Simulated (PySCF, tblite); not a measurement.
Isomers of C5H10O3Si. Computed values, GFN2-xTB/tblite, gas phase, harmonic and unscaled. This tight-binding method is rough: wavenumbers can miss measured ones by several per cent, in bad cases by 10 to 20. Modes of hydrogen on silicon can be 10 to 20 % off. One conformer each.

Electronic energies: PBE0/pcSseg-1 single points on the GFN2-xTB geometries (PySCF, gas phase).

```
                           SMILES  electronic energy, lowest = 0 (kJ/mol)
             COC(=O)[Si@@H]1CCCO1                                     0.0
CO[C@@H]1[C@@H]([SiH3])[C@H]1OC=O                                   244.6
           C/C=C(/[SiH3])OC(=O)OC                                   140.2
         C=C[C@H]([SiH3])OC(=O)OC                                   179.0
          CC[C@H]1OC(=O)OC[SiH2]1                                   114.6
          COC[C@H]1OCC(=O)[SiH2]1                                   260.2
    C[C@@H]1COC(=O)O[C@@H]1[SiH3]                                   114.0
```

Question: How do GFN2-xTB zero-point energies change the relative energies?

Answer: 
| SMILES | ZPE (kJ/mol) | of it from modes above 1550 cm⁻¹ | electronic (kJ/mol) | with ZPE, lowest = 0 (kJ/mol) | lowest mode (cm⁻¹) | rings |
| --- | --- | --- | --- | --- | --- | --- |
| COC(=O)[Si@@H]1CCCO1 | 383.4 | 185.1 | 0.0 | 0.0 | 25 | 1 |
| C[C@@H]1COC(=O)O[C@@H]1[SiH3] | 372.5 | 176.4 | 114.0 | 103.1 | 35 | 1 |
| CC[C@H]1OC(=O)OC[SiH2]1 | 376.8 | 181.1 | 114.6 | 108.0 | 8i | 1 |
| C/C=C(/[SiH3])OC(=O)OC | 364.3 | 187.6 | 140.2 | 121.1 | 10 | 0 |
| C=C[C@H]([SiH3])OC(=O)OC | 360.9 | 189.2 | 179.0 | 156.4 | 33 | 0 |
| CO[C@@H]1[C@@H]([SiH3])[C@H]1OC=O | 362.9 | 175.7 | 244.6 | 224.1 | 34 | 1 |
| COC[C@H]1OCC(=O)[SiH2]1 | 371.6 | 177.7 | 260.2 | 248.3 | 53 | 1 |

The zero-point energies span 22.5 kJ/mol, from `C=C[C@H]([SiH3])OC(=O)OC` to `COC(=O)[Si@@H]1CCCO1`. Slightly imaginary modes are left out of the zero-point energy: `CC[C@H]1OC(=O)OC[SiH2]1` 8.3i cm⁻¹. The order is unchanged.

Question: And how do the electronic energies of GFN2-xTB itself compare?

Answer: `COC(=O)[Si@@H]1CCCO1` 0.0; `C[C@@H]1COC(=O)O[C@@H]1[SiH3]` 10.2; `CC[C@H]1OC(=O)OC[SiH2]1` 69.7; `C/C=C(/[SiH3])OC(=O)OC` 75.6; `C=C[C@H]([SiH3])OC(=O)OC` 119.6; `CO[C@@H]1[C@@H]([SiH3])[C@H]1OC=O` 179.4; `COC[C@H]1OCC(=O)[SiH2]1` 219.1 kJ/mol, lowest = 0. Against the energies above, taken from the same isomer `COC(=O)[Si@@H]1CCCO1`, the largest difference is 103.8 kJ/mol.

Question: What do entropy and thermal enthalpy add at 298.15 K and 1 bar (rigid rotor, harmonic oscillator, one conformer each)?

Answer: 
| SMILES | point group | symmetry number | S (J/(mol K)) | H − H(0) (kJ/mol) | ZPE + H − H(0) − TS (kJ/mol) |
| --- | --- | --- | --- | --- | --- |
| COC(=O)[Si@@H]1CCCO1 | C1 | 1 | 442.7 | 30.91 | 282.3 |
| C[C@@H]1COC(=O)O[C@@H]1[SiH3] | C1 | 1 | 415.2 | 29.20 | 277.9 |
| C=C[C@H]([SiH3])OC(=O)OC | C1 | 1 | 464.8 | 34.31 | 256.6 |
| CO[C@@H]1[C@@H]([SiH3])[C@H]1OC=O | C1 | 1 | 445.0 | 32.21 | 262.5 |
| COC[C@H]1OCC(=O)[SiH2]1 | C1 | 1 | 426.3 | 30.61 | 275.1 |

Not tabulated: `CC[C@H]1OC(=O)OC[SiH2]1` (lowest mode only 8i cm⁻¹); `C/C=C(/[SiH3])OC(=O)OC` (lowest mode only 10 cm⁻¹).

Wall time of the runs with 19 atoms in the input: PBE0/pcSseg-1 NMR shielding in PySCF (7 runs), 33 s to 2.6 min each. They ran on one thread of various AMD EPYC, Arm Neoverse and Intel Xeon processors. Each time covers all that its run computed. The hosts were shared, so the times are rough.
